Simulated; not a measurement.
Total energies of Ni tetrapyrazinoporphyrazine (C24H8N16Ni) from the program at PBE-D4/def2-TZVP, gas phase (1 Eh = 27.2114 eV = 2625.5 kJ/mol). The reference geometry is relaxed at r2SCAN-D4/def2-SVP.

```csv
state,geometry,energy (Eh)
charge 0 singlet,reference,-3302.34361
charge 1 doublet,reference,-3302.07346
charge -1 doublet,reference,-3302.44097
charge 0 triplet,relaxed at r2SCAN-D4/def2-SVP,-3302.29052
free C atom (triplet),–,-37.79597
free N atom (quartet),–,-54.53214
free H atom (doublet),–,-0.49962
free Ni atom (triplet),–,-1508.03861
```

Single mean-field runs in def2-TZVP are fitted with def2-universal-jkfit.

Question: Work out the vertical ionisation energy to the doublet.

Answer: E(charge 1 doublet) − E(charge 0 singlet) = -3302.07346 − (-3302.34361) = 0.27015 Eh = 7.35 eV. For comparison, −ε of the highest occupied level is 5.78 eV at this level, 1.57 eV less.

Question: Work out the vertical electron affinity, to the doublet.

Answer: E(charge 0 singlet) − E(charge -1 doublet) = -3302.34361 − (-3302.44097) = 0.09736 Eh = 2.65 eV. The basis lacks diffuse functions, which makes affinities too small.

Question: Give the fundamental gap IE − EA, the Mulliken electronegativity (IE + EA)/2 and the hardness (IE − EA)/2.

Answer: From the values in Eh: IE − EA = 0.27015 − 0.09736 = 0.17279 Eh = 4.70 eV; (IE + EA)/2 = 5.00 eV; (IE − EA)/2 = 2.35 eV. The HOMO–LUMO gap of the same run is 1.66 eV, 3.04 eV smaller than the fundamental gap.

Question: Which of the charge 0 states is lowest, and how far above it are the others?

Answer: The singlet. triplet: -3302.29052 − (-3302.34361) = 0.05309 Eh = 139.4 kJ/mol.

Question: What is the binding energy per atom against free atoms?

Answer: Atoms: 24 × (-37.79597) + 16 × (-54.53214) + 8 × (-0.49962) + 1 × (-1508.03861) = -3291.65309 Eh. Binding: -3291.65309 − (-3302.34361) = 10.69052 Eh = 290.90 eV, or 5.94 eV for each of 49 atoms (no zero-point energy, no counterpoise term).

The restricted singlet is unstable towards broken spin symmetry in Hartree–Fock (as tested in another run); at PBE-D4/def2-TZVP this wasn't settled. At PBE-D4/def2-TZVP the gap within one spin of the charge 1 doublet nearly closes, so an electron or hole may be smeared out by delocalisation error. At PBE-D4/def2-TZVP the gap within one spin of the charge -1 doublet nearly closes, so an electron or hole may be smeared out by delocalisation error.

Time and hardware: 4 timed runs behind this (PBE-D4/def2-TZVP single point; inputs of 49 atoms) took 25 to 39 s of wall time each, on one NVIDIA H100 GPU, with 4 threads of AMD EPYC 7R13. Launch command: `dft run in.yaml --threads 4 --pin off --events-out ev --progress --plain --max-ram 66560MiB --backend cuda --devices 0, --max-vram 37GiB`. The hosts and some GPUs were shared with other jobs. The program was a development build.
